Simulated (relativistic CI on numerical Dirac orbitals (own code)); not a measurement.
**Sensitivity of the levels of Ra⁶⁵⁺ to α and to the nuclear radius**

Calculated at this level of theory: Dirac-Coulomb-Breit CI, KLI orbitals optimised for each configuration, derivatives by finite differences, unscaled Slater integrals, QED left out (own radial code, finite nucleus).

Configurations in the expansion (outside the closed core [Ne]): 3s2.3p6.3d5, 3s2.3p5.3d6, 3s2.3p4.3d7, 3s.3p6.3d6, 3p6.3d7, 3s.3p5.3d7, 3s2.3p6.3d4.4s, 3s2.3p6.3d3.4s2. Levels of other configurations are missing.

With x = (α/α₀)² − 1 an excitation energy changes as ω = ω₀ + qx; K = 2q/ω₀ is the relative enhancement. Terms are leading LS components, so labels can repeat. The field-shift factor is F = δν/δ⟨r²⟩ for the transition from the lowest level.

Lowest level 3s2.3p6.3d5 2D_5/2.

```csv
Level,ω₀ (cm⁻¹),q (cm⁻¹),K,F (GHz/fm²)
3s2.3p6.3d5 6S_5/2,1173799,1.343e+06,2.29,72.8
3s2.3p6.3d5 4G_7/2,1284836,1.324e+06,2.06,73
3s2.3p6.3d5 2H_11/2,1291702,1.3e+06,2.01,73.9
3s2.3p6.3d5 4D_3/2,1309211,1.342e+06,2.05,72.5
3s2.3p6.3d5 2G_9/2,1357478,1.321e+06,1.95,74.1
3s2.3p6.3d5 2D_5/2,1401694,1.336e+06,1.91,74
3s2.3p6.3d5 2F_7/2,1444004,1.331e+06,1.84,73.6
3s2.3p6.3d5 2S_1/2,1456204,1.37e+06,1.88,74.1
3s2.3p6.3d5 2D_3/2,1641302,1.377e+06,1.68,78.5
3s2.3p6.3d5 6S_5/2,2445152,2.675e+06,2.19,144
3s2.3p6.3d5 4G_11/2,2534578,2.644e+06,2.09,146
3s2.3p6.3d5 4D_7/2,2537474,2.669e+06,2.1,145
3s2.3p6.3d5 4G_9/2,2556970,2.653e+06,2.08,145
3s2.3p6.3d5 2I_13/2,2580602,2.623e+06,2.03,147
3s2.3p6.3d5 4D_1/2,2619923,2.689e+06,2.05,145
3s2.3p6.3d5 4P_3/2,2626939,2.685e+06,2.04,146
3s2.3p6.3d5 2F_5/2,2635775,2.67e+06,2.03,145
3s2.3p6.3d5 2H_9/2,2685219,2.662e+06,1.98,148
3s2.3p6.3d5 2G_7/2,2711405,2.657e+06,1.96,146
3s2.3p6.3d5 2D_3/2,2735346,2.663e+06,1.95,143
3s2.3p6.3d5 4F_5/2,2739362,2.683e+06,1.96,148
3s2.3p6.3d5 2G_7/2,2802564,2.668e+06,1.9,148
3s2.3p6.3d5 4P_1/2,2805973,2.683e+06,1.91,146
```

At this charge energies of transitions that change n are usually good to better than 1 %, and those within a shell (Δn = 0) to a few per cent.
